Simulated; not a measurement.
All-electron atom: Pm3+ in [Xe] 4f4.

Calculated with a radial shooting solver on a logarithmic mesh with Libxc functionals: scalar-relativistic Kohn-Sham, LDA (Slater exchange, VWN5 correlation), spin-polarised, spherical densities, finite nucleus; open shells are filled with parallel spins first (spin-orbit coupling, left out, can overturn this in heavy ions); Fermi nuclear charge, rms radius 4.962 fm.

Energy parts (eV):
part                      energy
total                 -272428.42
kinetic                290472.60
electron-nucleus      -660813.12
Hartree                103917.88
exchange-correlation    -6005.79

Orbitals (lengths in bohr, moments of r in powers of bohr):
orbital  occ.  eigenvalue (eV)      <r>      <r^4>
1s up       1        -45003.80  0.02320  1.421e-06
1s down     1        -45003.80  0.02320  1.421e-06
2s up       1        -7344.258  0.09904  0.0002302
2s down     1        -7344.215  0.09904  0.0002301
2p up       3        -6565.613  0.08714  0.0001698
2p down     3        -6565.584  0.08714  0.0001698
3s up       1        -1626.457   0.2609   0.009138
3s down     1        -1625.109   0.2608   0.009119
3p up       3        -1381.871   0.2591   0.009541
3p down     3        -1380.536   0.2589   0.009516
3d up       5        -1045.418   0.2365   0.007746
3d down     5        -1044.370   0.2363   0.007715
4s up       1        -349.1483   0.5925     0.2283
4s down     1        -345.8928   0.5924     0.2284
4p up       3        -268.6726   0.6269     0.2987
4p down     3        -265.4306   0.6269     0.2991
4d up       5        -154.8634   0.6851     0.4814
4d down     5        -151.6678   0.6858     0.4853
4f up       4         -33.1186   0.9268      2.973
4f down     0         -30.2976   0.9524      3.531
5s up       1         -70.2564    1.398      7.013
5s down     1         -68.4967    1.412      7.307
5p up       3         -49.8187    1.604      12.59
5p down     3         -48.4651    1.624      13.28
5d up       0         -24.7563    2.206      48.98
5d down     0         -24.0912    2.250      52.94
5f up       0          -9.1373    4.612      933.0
5f down     0          -9.0258    4.696      996.6
6s up       0         -21.7627    3.179      177.7
6s down     0         -21.4600    3.211      185.1
6p up       0         -16.6012    3.735      343.9
6p down     0         -16.3743    3.777      359.7

The highest occupied level is 4f up at -33.119 eV. For comparison, the ionisation energy in NIST's Atomic Spectra Database is 41.2 eV (semi-empirical). In exact Kohn-Sham theory the highest level is minus the ionisation energy, but local and semilocal functionals leave it too shallow, through self-interaction and a potential that decays too fast; potentials with the right tail come closer. The electron density at the nucleus is 5.117e+05 e/bohr^3 (large components only). The density falls to 0.001 e/bohr^3 at r = 3.34 bohr. The spin density at the nucleus is -0.270 e/bohr^3 (1s 0.008, 2s -0.555, 3s -6.756, 4s 0.121, 5s 6.912). Summed over all electrons, <r^2> = 36.74 bohr^2, which gives a Langevin (diamagnetic) susceptibility term of -29.1 x 10^-6 cm^3/mol.

Time and hardware: the run behind this took 0.32 s of wall time on one thread (processor not recorded).
